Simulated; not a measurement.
Species: SiF2, charge 0, multiplicity 3. This triplet is an excited state (the ground state is a closed-shell singlet), and the affinities below are those of the triplet. 
Structure (B3LYP-D3(BJ)/def2-TZVP minimum search):
```
Si
F 1 1.6058
F 1 1.6058 2 113.90
```
Charge 0, spin multiplicity 3.

Wanted: vertical electron affinity (to the doublet state of charge -1; a negative value means that the extra electron is unbound and the number depends on the basis; each state is the SCF solution reached for its spin), in eV. Cores are frozen in MP2, double hybrids, RPA and coupled cluster. Open shells: UHF or UKS. Spin-orbit coupling is left out. No relativistic terms. Anions need diffuse functions: plain sets have none, and the def2-D sets add few, on some elements no p functions. CBS(X,Y): correlation extrapolated as X^-3; Hartree-Fock from the larger set. The bracket is a focal-point correction in the basis named.

```csv
level,program,vertical electron affinity (eV),minus last row
HF/aug-cc-pV(T+d)Z,unnamed code,1.84,-1.33
HF/aug-cc-pV(Q+d)Z,unnamed code,1.84,-1.33
PBE/def2-TZVPD,unnamed code,2.91,-0.26
BHLYP/def2-TZVPD,unnamed code,2.94,-0.23
CAM-B3LYP/def2-TZVPD,unnamed code,3.12,-0.05
MP2/aug-cc-pV(T+d)Z,unnamed code,2.82,-0.35
RI-MP2/aug-cc-pV(T+d)Z,unnamed code,2.82,-0.35
SCS-MP2/aug-cc-pV(T+d)Z,unnamed code,2.91,-0.26
CCSD(T)/aug-cc-pV(D+d)Z,unnamed code,2.95,-0.22
"RI-MP2/CBS(aug-cc-pV(T+d)Z,aug-cc-pV(Q+d)Z)+[CCSD(T)-MP2]/aug-cc-pV(T+d)Z",unnamed code,3.17,0.00
```
